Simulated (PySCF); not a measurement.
Field gradients from PBE0/pcSseg-1 densities (PySCF, non-relativistic) at GFN2-xTB geometries, isolated species, one conformer each; χzz is the principal value of largest magnitude, with Q(14N) = 0.02044 b. GFN2-xTB bond lengths can be off by several hundredths of an ångström, more for odd bonds, and the gradients follow them. The small basis limits the accuracy of the gradients.

(1) Rank these 14N sites by the size of the quadrupole coupling, smallest first.
A. N8 (silicon-bound nitrogen) in `[CH3:1][Si@@H:2]1[NH:3][CH2:4][C@@H:5]([CH2:6][F:7])[NH:8]1`
B. The nitrogen bonded to 2 C and P of `CC=P1(N(C)C)C=C1`
C. The silicon-bound nitrogen of `C[Si](C)(N)F`

## Answers

(1) C (4.555 MHz), A (5.175 MHz), B (5.851 MHz).

All sites together:

```tsv
nucleus	site	Vzz (au)	η	χzz (MHz)
14N	the nitrogen bonded to 2 C and P of CC=P1(N(C)C)C=C1	-1.218	0.03	-5.851
14N	N8 (silicon-bound nitrogen) in [CH3:1][Si@@H:2]1[NH:3][CH2:4][C@@H:5]([CH2:6][F:7])[NH:8]1	-1.078	0.39	-5.175
14N	the silicon-bound nitrogen of C[Si](C)(N)F	-0.948	0.35	-4.555
```

Time and hardware: 3 timed runs behind this (PBE0/pcSseg-1 NMR shielding; inputs of 13 to 20 atoms) took 53 to 98 s of wall time each, on one thread of AMD EPYC or Intel Xeon at 2.5 GHz (where recorded). Some hosts were shared, so the times are rough.
